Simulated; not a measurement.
All values below come from CAM-B3LYP-D3(BJ)/def2-SVP. No frequencies were computed at this level.

Input:
```yaml
crystal:
  periodic: [false, false, false]
  atoms:
    - { symbol: C, position_ang: [2.914954, -0.024539, 0.006032] }
    - { symbol: C, position_ang: [1.418763, -0.022888, 0.003309] }
    - { symbol: C, position_ang: [0.712394, -0.051495, -1.194172] }
    - { symbol: C, position_ang: [-0.669088, -0.02803, -1.205344] }
    - { symbol: C, position_ang: [-1.361976, 0.029499, -0.003432] }
    - { symbol: C, position_ang: [-2.861851, 0.022047, -0.005853] }
    - { symbol: F, position_ang: [-3.390912, 0.665963, 1.047162] }
    - { symbol: F, position_ang: [-3.364119, -1.230537, 0.035946] }
    - { symbol: F, position_ang: [-3.387078, 0.592703, -1.102148] }
    - { symbol: C, position_ang: [-0.673378, 0.054088, 1.202064] }
    - { symbol: C, position_ang: [0.708133, 0.030083, 1.197435] }
    - { symbol: H, position_ang: [3.305019, -0.550614, -0.861654] }
    - { symbol: H, position_ang: [3.283588, 1.00105, -0.028266] }
    - { symbol: H, position_ang: [3.301862, -0.490266, 0.908908] }
    - { symbol: H, position_ang: [1.250178, -0.094351, -2.129561] }
    - { symbol: H, position_ang: [-1.210729, -0.04977, -2.138602] }
    - { symbol: H, position_ang: [-1.218338, 0.095926, 2.132701] }
    - { symbol: H, position_ang: [1.242579, 0.051131, 2.135477] }
basis:
  gaussian: { orbitals: def2-svp }
hamiltonian:
  xc: cam_b3lyp
  dispersion: d3bj
relax:
  max_steps: 150
```

Output:

```
Functional definition: CAM-B3LYP
2154 factors; integrals over basis functions are off by at most 2.9e-4 eV
603 factors; integrals over basis functions are off by at most 4.1e-7 eV
mean field evaluation 1: about -16534.5207 eV, gradient 6.0e1 eV
mean field evaluation 2: about -16535.6221 eV, gradient 6.0e1 eV
mean field evaluation 4: about -16542.2169 eV, gradient 2.7e0 eV
mean field evaluation 8: about -16542.2989 eV, gradient 6.4e-2 eV
mean field evaluation 16: about -16542.2989 eV, gradient 5.8e-5 eV
mean field -16542.29890382 eV, -607.9182719424 hartree, gradient 5.8e-5 eV, S^2 0.000000; 0 other end points of the search recorded, 0 dependent functions left out
reference -16542.29902854 eV, -607.9182765260 hartree; 41, 41 occupied and 148, 148 virtual orbitals, 2154 factors
relax step   1: F+E_penalty+E_count = -16542.68384725 eV  Δ(F+E_penalty+E_count) = +0.000e0 eV  max|allowed force component| = 8.371e-1 eV/Å  Δτ_max = 0.0000 Å  (29 SCF iters, accepted)
these checks for a lower state are left out or cut short: starts, cluster_reference, orbital_swaps, neighbouring_geometries, increment
2154 factors; integrals over basis functions are off by at most 3.0e-4 eV
603 factors; integrals over basis functions are off by at most 4.2e-7 eV
mean field -16542.33765401 eV, -607.9196959857 hartree, gradient 1.9e-5 eV, S^2 0.000000; 0 other end points of the search recorded, 0 dependent functions left out
reference -16542.33777913 eV, -607.9197005836 hartree; 41, 41 occupied and 148, 148 virtual orbitals, 2154 factors
relax step   2: F+E_penalty+E_count = -16542.72173140 eV  Δ(F+E_penalty+E_count) = -3.788e-2 eV  max|allowed force component| = 2.724e-1 eV/Å  Δτ_max = 0.0262 Å  (33 SCF iters, accepted)
these checks for a lower state are left out or cut short: starts, cluster_reference, orbital_swaps, neighbouring_geometries, increment
2154 factors; integrals over basis functions are off by at most 3.1e-4 eV
603 factors; integrals over basis functions are off by at most 4.2e-7 eV
mean field -16542.34100574 eV, -607.9198191596 hartree, gradient 1.9e-5 eV, S^2 0.000000; 0 other end points of the search recorded, 0 dependent functions left out
reference -16542.34113105 eV, -607.9198237645 hartree; 41, 41 occupied and 148, 148 virtual orbitals, 2154 factors
relax step   3: F+E_penalty+E_count = -16542.72469416 eV  Δ(F+E_penalty+E_count) = -2.963e-3 eV  max|allowed force component| = 4.038e-2 eV/Å  Δτ_max = 0.0129 Å  (32 SCF iters, accepted)
these checks for a lower state are left out or cut short: starts, cluster_reference, orbital_swaps, neighbouring_geometries, increment
2154 factors; integrals over basis functions are off by at most 3.1e-4 eV
603 factors; integrals over basis functions are off by at most 4.2e-7 eV
mean field evaluation 32: about -16542.2738 eV, gradient 3.7e-1 eV
mean field -16542.34117027 eV, -607.9198252057 hartree, gradient 1.7e-5 eV, S^2 0.000000; 0 other end points of the search recorded, 0 dependent functions left out
reference -16542.34129554 eV, -607.9198298095 hartree; 41, 41 occupied and 148, 148 virtual orbitals, 2154 factors
relax step   4: F+E_penalty+E_count = -16542.72484550 eV  Δ(F+E_penalty+E_count) = -1.513e-4 eV  max|allowed force component| = 9.599e-3 eV/Å  Δτ_max = 0.0055 Å  (26 SCF iters, accepted)
2154 factors; integrals over basis functions are off by at most 3.1e-4 eV
603 factors; integrals over basis functions are off by at most 4.2e-7 eV
mean field -16542.34117027 eV, -607.9198252057 hartree, gradient 1.7e-5 eV, S^2 0.000000; 1 other end points of the search recorded, 0 dependent functions left out
reference -16542.34129554 eV, -607.9198298095 hartree; 41, 41 occupied and 148, 148 virtual orbitals, 2154 factors
Total energy: -16542.72497077 eV, -607.9339296142 hartree
Atom 0 at     2.927245    -0.025591     0.006090 Å, force     0.000264    -0.000966     0.000033 eV/Å
Atom 1 at     1.423213    -0.025664     0.003412 Å, force     0.003410    -0.006332     0.000221 eV/Å
Atom 2 at     0.707722    -0.052235    -1.197420 Å, force     0.000270     0.005192    -0.002966 eV/Å
Atom 3 at    -0.681418    -0.019620    -1.206362 Å, force    -0.000469    -0.006824     0.003952 eV/Å
Atom 4 at    -1.381861     0.034793    -0.003648 Å, force     0.006221     0.008962    -0.000296 eV/Å
Atom 5 at    -2.882555     0.013162    -0.005587 Å, force    -0.000961    -0.009599     0.000325 eV/Å
Atom 6 at    -3.390046     0.656865     1.051736 Å, force    -0.003003     0.003226     0.003987 eV/Å
Atom 7 at    -3.361177    -1.238188     0.036213 Å, force     0.002157     0.004092    -0.000135 eV/Å
Atom 8 at    -3.386198     0.583313    -1.106088 Å, force    -0.002989     0.002946    -0.004208 eV/Å
Atom 9 at    -0.685710     0.062546     1.202463 Å, force    -0.000453    -0.007071    -0.003476 eV/Å
Atom 10 at     0.703449     0.029566     1.200708 Å, force     0.000259     0.005373     0.002607 eV/Å
Atom 11 at     3.331334    -0.558133    -0.866343 Å, force    -0.001807     0.002012     0.003182 eV/Å
Atom 12 at     3.317385     1.004818    -0.028336 Å, force    -0.002746    -0.005163     0.000171 eV/Å
Atom 13 at     3.328161    -0.497444     0.914193 Å, force    -0.001795     0.001791    -0.003318 eV/Å
Atom 14 at     1.250101    -0.097831    -2.144894 Å, force    -0.003676     0.003166     0.003916 eV/Å
Atom 15 at    -1.227218    -0.032779    -2.151015 Å, force     0.004488    -0.001789     0.001835 eV/Å
Atom 16 at    -1.234870     0.113720     2.143868 Å, force     0.004493    -0.001912    -0.001694 eV/Å
Atom 17 at     1.242446     0.048703     2.151012 Å, force    -0.003662     0.002895    -0.004137 eV/Å
Dipole moment:     0.655020     0.020825     0.000459 e Å
```

Cost: about 100 core-seconds (a rough figure).
